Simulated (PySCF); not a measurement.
Species: C6H10S.
Atom-mapped SMILES: `[CH2:1]=[CH:2][CH2:3][CH:4]1[CH2:5][S:6][CH2:7]1` (hydrogens: H8, H9 on C1; H10 on C2; H11, H12 on C3; H13 on C4; H14, H15 on C5; H16, H17 on C7)

Structure used (GFN2-xTB), in Å, numbered top down from 1:
```
atom  x, y, z in Å
C1     2.546    0.781   -0.143
C2     1.720   -0.091    0.402
C3     0.562   -0.719   -0.307
C4    -0.758   -0.353    0.370
C5    -2.013   -0.919   -0.304
S6    -2.879    0.692   -0.222
C7    -1.162    1.120    0.248
H8     3.363    1.216    0.407
H9     2.444    1.095   -1.169
H10    1.845   -0.390    1.435
H11    0.669   -1.808   -0.287
H12    0.540   -0.396   -1.350
H13   -0.722   -0.652    1.421
H14   -1.859   -1.214   -1.341
H15   -2.533   -1.708    0.234
H16   -1.107    1.711    1.159
H17   -0.663    1.646   -0.564
```

The closed-shell SCF was solved with PySCF and density fitting under several settings on one GFN2-xTB geometry (grid level 2 and gas phase unless stated).

```
                                                                                                     settings  basis functions  SCF cycles     E (Eh)  HOMO (eV)  LUMO (eV)  dipole (D)
                                                                                                PBE0/pcSseg-1              176          13  -632.3276      -6.24       0.17        2.05
                                                                                               PBE0/def2-SVPD              227          13  -632.1027      -6.26       0.01        2.09
                                                               wB97X-D/STO-3G, fitting basis def2-qzvpp-jkfit               49           9  -625.5437      -5.09       5.57        0.83
                                                               PBE0/6-31G, fitting basis def2-universal-jkfit               87           9  -632.2726      -6.14       0.58        2.37
                                         PBE0/pcSseg-1, damping 0.1 at the start, DIIS from the seventh cycle              176          13  -632.3276      -6.24       0.17        2.05
revPBE/def2-SVP, IEF-PCM dichloromethane, grid level 4, damping 0.1 at the start, DIIS from the seventh cycle              152          17  -632.3640      -4.90      -0.48        2.32
```

Q: Estimate the rows for these settings: (1) revPBE/pcSseg-1; (2) PBE0/pcSseg-1, fitting basis def2-qzvpp-jkfit.

A: 
```csv
settings,basis functions,SCF cycles,E (Eh),HOMO (eV),LUMO (eV),dipole (D)
revPBE/pcSseg-1,176,16,-632.6123,-4.95,-0.77,1.94
"PBE0/pcSseg-1, fitting basis def2-qzvpp-jkfit",176,10,-632.3276,-6.24,0.17,2.05
```

Q: Over all rows, what range does the HOMO–LUMO gap span?

A: From 4.18 eV (revPBE/pcSseg-1) to 10.66 eV (wB97X-D/STO-3G, fitting basis def2-qzvpp-jkfit). The functional of the narrowest has no exact exchange, that of the widest range-separated exact exchange.

Q: And the dipole moment?

A: From 0.83 D (wB97X-D/STO-3G, fitting basis def2-qzvpp-jkfit) to 2.37 D (PBE0/6-31G, fitting basis def2-universal-jkfit); the largest is 2.86 times the smallest, and the median is 2.05 D.

Q: Compare two rows with the functional PBE0: PBE0/pcSseg-1, damping 0.1 at the start, DIIS from the seventh cycle and PBE0/6-31G, fitting basis def2-universal-jkfit. Which energy is lower, and by how much?

A: PBE0/pcSseg-1, damping 0.1 at the start, DIIS from the seventh cycle (176 functions) lies 0.0550 Eh or 35 kcal/mol below PBE0/6-31G, fitting basis def2-universal-jkfit (87 functions).

wB97X-D ran without the empirical dispersion term, which would shift the total energy alone. Cycle counts include a coarse-grid stage where the run had one. The species at its GFN2-xTB geometry (one conformer only).

Wall-clock times with 17 atoms in the input: wB97X-D/STO-3G NMR shielding, 4.7 s; PBE0/6-31G NMR shielding, 6.4 s; PBE0/pcSseg-1 NMR shielding (3 runs), 17 to 20 s each; TDDFT PBE0/def2-SVPD, 24 s; TDDFT revPBE/pcSseg-1, 30 s; revPBE/def2-SVP NMR shielding, 41 s. They ran on one thread of Intel Xeon 6975P-C. The times give a sense of scale, and aren't a controlled comparison. The hosts were shared with other jobs, which can slow a run.
